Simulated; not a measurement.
Input for the program:
Input:
```yaml
crystal:
  periodic: [false, false, false]
  atoms:
    - {symbol: P, position_ang: [0.00000000, 0.00000000, 0.00000000]}
basis:
  gaussian:
    orbitals: cc-pVTZ
hamiltonian:
  xc: {name: wB97M-V}
total_charge: 1
magnetization: {spin_polarized: true, initial_magnetization: 2}
```

Problem. What does this run give for the number of basis functions, <S^2>, total energy?

Solution. 
| Quantity | Result |
|---|---|
| number of basis functions | 34 |
| <S^2> | 2.002 |
| total energy | -340.8706 Eh |
